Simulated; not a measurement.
Values are calculated unless marked as measured or tabulated.
Ionisation of Pu, [Rn] 5f6 7s2, to Pu+, [Rn] 5f6 7s1, under several functionals. Scalar-relativistic Kohn-Sham, spin-polarised, spherical densities, finite nucleus; open shells are filled with parallel spins first (spin-orbit coupling, left out, can overturn this in heavy ions); a radial shooting solver on a logarithmic mesh with Libxc functionals.

functional                               E(Pu) (hartree)  Exc (hartree)  IE (eV)  -e(HOMO) (eV)  <r> HOMO (bohr)  IE error (eV)
BP86                                         -29552.1917      -493.6351    5.960          3.027            1.411         -0.066
LDA (Slater exchange, VWN5 correlation)      -29534.8416      -476.4359    6.063          3.041            1.412         +0.037
B86b exchange with PBE correlation           -29551.1279      -492.5848    5.784          2.966            1.408         -0.241
exchange-only PBE                            -29543.4725      -484.8638    5.151          2.142            1.419         -0.875
PW91                                         -29551.6568      -493.1115    5.816          2.987            1.409         -0.210
PBEsol                                       -29542.2313      -483.7541    5.766          2.967            1.409         -0.260
AM05                                         -29535.5212      -477.1361    5.735          2.953            1.407         -0.291

NIST Atomic Spectra Database: 6.026 eV (measured). Closest: LDA (Slater exchange, VWN5 correlation). The Delta-SCF values span 0.91 eV, the total energies 17.35 hartree. The highest occupied level is 5f. Open shells are spherical and high-spin; term and fine-structure splittings are not resolved. Spin-orbit splitting is averaged out at the scalar-relativistic level.

Time and hardware: 14 timed runs behind this took 0.32 to 0.34 s of wall time each (median 0.33 s), on one thread (processor not recorded).
